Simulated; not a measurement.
Values are calculated unless marked as measured or tabulated.
Species: Cf+. Configuration: [Rn] 5f10 7p1 (not the ground configuration). Level of theory: scalar-relativistic Kohn-Sham, exchange-only r2SCAN, spin-polarised, spherical densities, finite nucleus; open shells are filled with parallel spins first (spin-orbit coupling, left out, can overturn this in heavy ions); meta-GGA in the generalised Kohn-Sham scheme; Fermi nuclear charge, rms radius 5.84 fm (estimated from 0.836 A^(1/3) + 0.57 fm) (a radial shooting solver on a logarithmic mesh with Libxc functionals).

Unscreened Slater integrals over Kohn-Sham orbitals (cm^-1). They are taken over the spin-up orbitals. Empty in this configuration: 7s.

\begin{tabular}{lr}
integral & value \\ \hline
F0(7p,7p) & 39495 \\
F2(7p,7p) & 22105 \\
F0(7p,5f) & 50389 \\
F2(7p,5f) & 6898.6 \\
G2(7p,5f) & 1678.5 \\
G4(7p,5f) & 1478.2 \\
F0(7p,6p) & 49480 \\
F2(7p,6p) & 10005 \\
G0(7p,6p) & 1601.9 \\
G2(7p,6p) & 2166.8 \\
F0(7p,6s) & 50148 \\
G1(7p,6s) & 2830.6 \\
F0(7p,7s) & 44129 \\
G1(7p,7s) & 25193 \\
F0(5f,5f) & 172020 \\
F2(5f,5f) & 84182 \\
F4(5f,5f) & 54615 \\
F6(5f,5f) & 39982 \\
F0(5f,6p) & 136370 \\
F2(5f,6p) & 59629 \\
G2(5f,6p) & 39344 \\
G4(5f,6p) & 28862 \\
F0(5f,6s) & 158460 \\
G3(5f,6s) & 49070 \\
F0(5f,7s) & 67057 \\
G3(5f,7s) & 3453.7 \\
F0(6p,6p) & 120870 \\
F2(6p,6p) & 65902 \\
F0(6p,6s) & 132870 \\
G1(6p,6s) & 81491 \\
F0(6p,7s) & 65206 \\
G1(6p,7s) & 5898.3 \\
F0(6s,6s) & 151150 \\
F0(6s,7s) & 66545 \\
G0(6s,7s) & 2250.4 \\
F0(7s,7s) & 52617 \\
\end{tabular}

Derived for the open shells (J is the average intra-shell exchange parameter used in DFT+U). 5f: F4/F2 = 0.649, F6/F2 = 0.475, J = (286 F2 + 195 F4 + 250 F6)/6435 = 6950 cm^-1. 7p: J = F2/5 = 4421 cm^-1.

The calculation behind this needed 0.37 s of wall time on one thread (processor not recorded).
